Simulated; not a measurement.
**Si29H36 with surface Si-H replaced by Si-OCH3: computed trends**

4 gas-phase species were relaxed and their properties computed with PBE0-D3(BJ)/def2-SVP // PBE-D3(BJ)/def2-SVP. The level after // gave the geometry.

Orbital energies are measured against the vacuum level. The ionisation energy is E(N − 1) − E(N) at the parent's geometry. The electron affinity is E(N) − E(N + 1) at the parent's geometry.

A: Si29H36 nanodot (65 atoms, charge 0, multiplicity 1)
B: Si29H35(OCH3)1 nanodot, groups spread as far apart as possible (69 atoms, charge 0, multiplicity 1)
C: Si29H34(OCH3)2 nanodot, groups spread as far apart as possible (73 atoms, charge 0, multiplicity 1)
D: Si29H32(OCH3)4 nanodot, groups spread as far apart as possible (81 atoms, charge 0, multiplicity 1)

```json
[
 {"species": "A", "HOMO (eV)": "-7.17", "LUMO (eV)": "-1.82", "HOMO–LUMO gap (eV)": "5.35", "vertical ionisation energy (Delta-SCF) (eV)": "8.06", "vertical electron affinity (Delta-SCF) (eV)": "0.94"},
 {"species": "B", "HOMO (eV)": "-6.97", "LUMO (eV)": "-1.85", "HOMO–LUMO gap (eV)": "5.12", "vertical ionisation energy (Delta-SCF) (eV)": "7.89", "vertical electron affinity (Delta-SCF) (eV)": "0.98"},
 {"species": "C", "HOMO (eV)": "-6.87", "LUMO (eV)": "-1.91", "HOMO–LUMO gap (eV)": "4.97", "vertical ionisation energy (Delta-SCF) (eV)": "7.78", "vertical electron affinity (Delta-SCF) (eV)": "1.05"},
 {"species": "D", "HOMO (eV)": "-6.80", "LUMO (eV)": "-1.89", "HOMO–LUMO gap (eV)": "4.91", "vertical ionisation energy (Delta-SCF) (eV)": "–", "vertical electron affinity (Delta-SCF) (eV)": "–"}
]
```

The HOMO runs from -7.17 eV (A) to -6.80 eV (D), a spread of 0.37 eV. The LUMO runs from -1.91 eV (C) to -1.82 eV (A), a spread of 0.09 eV. The HOMO–LUMO gap runs from 4.91 eV (D) to 5.35 eV (A), a spread of 0.44 eV. The vertical ionisation energy (Delta-SCF) runs from 7.78 eV (C) to 8.06 eV (A), a spread of 0.28 eV. The vertical electron affinity (Delta-SCF) runs from 0.94 eV (A) to 1.05 eV (C), a spread of 0.11 eV. The vertical ionisation energy (Delta-SCF) plus ε(HOMO) averages 0.91 eV, a measure of how far orbital energies of this functional are from removal energies. The fundamental gap (ionisation energy minus electron affinity) exceeds the orbital gap by 1.77 eV on average.

PBE-D3(BJ)/def2-SVP minus the first level at the same geometries, species by species (eV):

```csv
species,HOMO–LUMO gap,vertical ionisation energy (Delta-SCF)
A,-1.57,-0.51
B,-1.67,-0.52
C,-1.69,-0.57
D,-1.67,–
```

The mean shift of the HOMO–LUMO gap is -1.65 eV. The mean shift of the vertical ionisation energy (Delta-SCF) is -0.54 eV. Orbital gaps move far more with the share of exact exchange than differences of total energies do.

Limits: lone species in the gas phase, one start for each with no search for lower structures at the DFT level, no frequency check at the DFT level, no zero-point, thermal or spin–orbit terms unless named. A film or a solvent narrows the gap between ionisation and affinity. Members left out of the table because their bonds changed, their electronic state was unstable or doubtful, or their runs didn't finish: 3.

Codes: unnamed code.
